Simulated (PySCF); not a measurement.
All of these have the formula C3H7NO2Si. Computed with TDDFT CAM-B3LYP/def2-SVPD, vertical, gas phase, core orbitals frozen in the response (PySCF 2.14.0, density-fitted response routines). Geometries: GFN2-xTB; one conformer of each isolated species. Triplets are in the Tamm–Dancoff approximation.

A. `C=N[SiH2]OC(C)=O`
B. `C=NC(=C)O[SiH2]O`
C. `[H]/N=C/C(=C)O[SiH2]O`
D. `C=NC(=O)CO[SiH3]`

Lowest singlet levels (six at most, fewer where fewer were computed) with oscillator strengths:

1. 5.06 eV (f 0.001); 5.35 eV (f 0.323); 6.45 eV (f 0.005); 6.73 eV (f 0.013); 6.99 eV (f 0.030); 7.47 eV (f 0.064); T1 3.14 eV
2. 4.32 eV (f 0.063); 5.16 eV (f 0.043); 6.42 eV (f 0.027); 6.76 eV (f 0.012); 7.13 eV (f 0.199); 7.17 eV (f 0.045); T1 3.09 eV
3. 4.02 eV (f 0.000); 5.89 eV (f 0.000); 6.53 eV (f 0.034); 7.07 eV (f 0.022); 7.47 eV (f 0.092); 7.63 eV (f 0.023); T1 3.41 eV
4. 4.59 eV (f 0.000); 5.49 eV (f 0.013); 5.98 eV (f 0.003); 6.48 eV (f 0.001); 6.84 eV (f 0.025); 7.11 eV (f 0.090); T1 4.01 eV

Question: Which spectrum belongs to which structure?

Answer: 1 = C, 2 = B, 3 = A, 4 = D.
- A: S1 at 4.02 eV, HOMO→LUMO (97%); Löwdin shares by element: HOMO nitrogen 56%, carbon 16% or more, silicon 9%, hydrogen 6% or more; LUMO carbon 41% or more, nitrogen 32%, hydrogen 14% or more; HOMO -8.67 and LUMO 0.06 eV.
- B: S1 at 4.32 eV, HOMO→LUMO (73%), HOMO-1→LUMO (24%); Löwdin shares by element: HOMO carbon 58% or more, oxygen 14% or more, nitrogen 10% (atoms not listed hold the other 18%); LUMO carbon 50%, nitrogen 27% (atoms not listed hold the other 23%); HOMO -7.90 and LUMO -0.32 eV.
- C: S1 at 5.06 eV, HOMO-2→LUMO (57%), HOMO-1→LUMO (34%); Löwdin shares by element: HOMO carbon 54% or more, oxygen 20% or more, nitrogen 8% (atoms not listed hold the other 18%); LUMO carbon 59%, nitrogen 26%; HOMO -8.60 and LUMO -0.65 eV.
- D: S1 at 4.59 eV, HOMO-2→LUMO (53%), HOMO→LUMO (43%); Löwdin shares by element: HOMO oxygen 37%, silicon 14%, nitrogen 10% (atoms not listed hold the other 39%); LUMO carbon 40% or more, nitrogen 34%, hydrogen 16% or more; HOMO -9.13 and LUMO -0.59 eV.

Cost: 4 timed runs behind this (TDDFT CAM-B3LYP/def2-SVPD; inputs of 14 atoms) took 27 to 76 s of wall time each, on one thread of various Arm Neoverse and Intel Xeon processors. The hosts were shared with other jobs.
